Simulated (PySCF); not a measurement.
## Electron correlation in Rn⁷⁵⁺ (radon, charge +75)

[Ne] 3s1, 2S determinant. Calculation: PySCF 2.14, in an uncontracted even-tempered set (17 s from 25 bohr⁻², ratio 2.5; 12 p from 33 bohr⁻², ratio 2.5; 4 d from 120 bohr⁻², ratio 2.7; 4 f from 180 bohr⁻², ratio 2.7); scalar relativity by spin-free X2C-1e. Frozen: 1s2; 9 electrons correlated; the 17 highest virtual orbitals of each spin left out.

| level | correlation energy (mhartree) |
| --- | --- |
| CCSD | -374.63 |
| (T) | -0.04 |
| CCSD(T) | -374.67 |

Diagnostics: T1 = 2.7e-05, D1 = 0.0001, largest double amplitude 0.001.

**Question.** Is a single reference adequate?

**Answer.** Yes, within this model without spin-orbit coupling: T1 lies below 0.03 and no double amplitude reaches 0.07.

At this charge the one-electron X2C treatment keeps the bare 1/r₁₂, with no two-electron picture change or Breit term. The effect here is smaller than on the frozen 1s shell; and a scalar Hamiltonian misses the large spin-orbit splitting of the p shells, which matters for ns² → np² pairs.
